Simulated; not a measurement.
Program: an electronic-structure code. Geometries: PBE0-D4/def2-TZVP. ΔE: electronic, gas phase. CBS: MP2 limit from def2 TZ/QZ plus the TZ coupled-cluster correction, frozen cores. This one scheme is used for every species. Functionals use def2-TZVPP. B3LYP here is the variant with VWN-RPA as its local correlation; programs differ in this. HSE06 is defined as in plane-wave codes. Each species was taken in one conformer, which may not be the lowest. Close contacts that the SMILES don't draw, and that count in the energies: H···Al 1.99 Å in `B[NH][AlH][Cl]`.

Consider the ligand exchange at a B–N bond: `BN=CO` + `[NH2][AlH][Cl]` → `B[NH][AlH][Cl]` + `N=CO`.

(1) Is it downhill or uphill in electronic energy at CCSD(T)/CBS, and by how much? (Best estimate.)

(2) What do these levels give: BLYP-D4, r2SCAN-D4, B97M-V, r2SCAN0-D4, HSE06-D4, ωB97X-V, B3LYP, r2SCAN0, BHLYP, HF/def2-SVP, MP2/def2-SVP, MP2/def2-TZVPP? (An estimate is asked.)

Largest T1 diagnostic among the species: 0.015.

Results:

(1) Computed: Downhill: ΔE = -17.8 kJ/mol.

(2) The calculation gave: BLYP-D4 3.6, r2SCAN-D4 -11.0, B97M-V -9.2, r2SCAN0-D4 -14.3, HSE06-D4 -12.5, ωB97X-V -14.4, B3LYP 1.7, r2SCAN0 -13.8, BHLYP -3.6, HF/def2-SVP -6.9, MP2/def2-SVP -21.9, MP2/def2-TZVPP -16.0 kJ/mol.

From PBE to PBE0 (25 % exact exchange), in def2-TZVPP and without D4, ΔE moves by −5.6 kJ/mol. Leaving LDA and LC-ωPBE aside and taking each functional with its dispersion term where it has one, the values, not all of them listed here, spread over 21.1 kJ/mol, from PBE-QIDH to BLYP-D4. At CCSD(T), def2-SVP lies −6.0 kJ/mol from the extrapolated value and def2-TZVPP −0.5 kJ/mol.

Wall times of runs on species here (6 to 8 atoms): CCSD(T)/def2-SVP single point (4 runs), 0.5 to 3.4 s each; PBE0-D4/def2-TZVPP single point (4 runs), 0.85 to 3.5 s each; r2SCAN-D4/def2-TZVPP single point (4 runs), 1.8 to 8 s each; PBE0-D4/def2-TZVP vibrational analysis (4 runs), 23 s to 2 min each. They ran on 2 threads of various Arm Neoverse and Intel Xeon processors (where recorded). Some hosts were shared, and the program was a development build.
